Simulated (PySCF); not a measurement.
# `InChI=1S/C3H11ClSi3/c4-6-7-2-1-3(7)5/h3,7H,1-2,6H2,5H3/t3-,7+/m0/s1`

Molfile (atoms numbered from 1):
```
C3H11ClSi3
     RDKit          3D

 18 18  0  0  0  0  0  0  0  0999 V2000
   -1.3839    2.0394   -0.7867 Si  0  0  0  0  0  4  0  0  0  0  0  0
   -0.4728    0.3831   -0.6758 C   0  0  2  0  0  0  0  0  0  0  0  0
   -1.3663   -0.8738   -0.5767 C   0  0  0  0  0  0  0  0  0  0  0  0
   -0.5775   -1.6915    0.4604 C   0  0  0  0  0  0  0  0  0  0  0  0
    0.4834   -0.1559    0.9073 Si  0  0  1  0  0  4  0  0  0  0  0  0
    2.7891   -0.2832    0.8991 Si  0  0  0  0  0  4  0  0  0  0  0  0
    3.5196   -0.4028   -0.9861 Cl  0  0  0  0  0  0  0  0  0  0  0  0
   -2.2650    2.1822    0.3755 H   0  0  0  0  0  0  0  0  0  0  0  0
   -0.4014    3.1254   -0.8046 H   0  0  0  0  0  0  0  0  0  0  0  0
   -2.1963    2.0879   -2.0061 H   0  0  0  0  0  0  0  0  0  0  0  0
    0.1865    0.2952   -1.5443 H   0  0  0  0  0  0  0  0  0  0  0  0
   -1.5011   -1.3847   -1.5302 H   0  0  0  0  0  0  0  0  0  0  0  0
   -2.3546   -0.6224   -0.1917 H   0  0  0  0  0  0  0  0  0  0  0  0
   -0.0138   -2.4965   -0.0085 H   0  0  0  0  0  0  0  0  0  0  0  0
   -1.1966   -2.1371    1.2354 H   0  0  0  0  0  0  0  0  0  0  0  0
   -0.0181    0.4987    2.1306 H   0  0  0  0  0  0  0  0  0  0  0  0
    3.3290   -1.4498    1.6017 H   0  0  0  0  0  0  0  0  0  0  0  0
    3.4310    0.8923    1.4890 H   0  0  0  0  0  0  0  0  0  0  0  0
  1  2  1  0
  2  3  1  0
  3  4  1  0
  4  5  1  0
  5  6  1  0
  6  7  1  0
  5  2  1  0
  1  8  1  0
  1  9  1  0
  1 10  1  0
  2 11  1  6
  3 12  1  0
  3 13  1  0
  4 14  1  0
  4 15  1  0
  5 16  1  1
  6 17  1  0
  6 18  1  0
M  END
```

Method used: PySCF 2.14.0, TDDFT PBE0/def2-SVPD circular dichroism and optical rotation, one conformer, gas phase. Geometry: GFN2-xTB.

The molecule is flexible and this is one conformer; a measurement averages over conformers.

Question: Draw the ECD and absorption spectra from the lowest 12 states, each a Gaussian of half-width 0.3 eV at 1/e height.

Answer: 
```tsv
E (eV)	λ (nm)	Δε (L mol⁻¹ cm⁻¹)	ε (L mol⁻¹ cm⁻¹)
5.16	240	-0.88	122
5.26	236	-2.58	375
5.36	231	-6.12	935
5.46	227	-11.75	1900
5.56	223	-18.25	3130
5.66	219	-22.63	4200
5.76	215	-21.66	4610
5.86	212	-13.93	4210
5.96	208	-0.80	3380
6.06	205	+14.65	2730
6.16	201	+29.05	2620
6.26	198	+39.44	2960
6.36	195	+43.92	3320
6.46	192	+42.53	3320
6.56	189	+37.23	2900
6.66	186	+30.60	2380
6.76	183	+24.37	2220
6.86	181	+19.14	2760
6.96	178	+14.74	4040
7.06	176	+10.90	5640
7.16	173	+7.69	6900
```
Δε uses R in velocity form, ε uses f in length form. Only the states computed contribute, so the short-wavelength end is incomplete.

The PySCF run behind this (18 atoms in its input) took 2.6 min (wall time) on one thread of Arm Neoverse V1, with a peak memory of 1.1 GiB. The host was shared, so the time is rough.
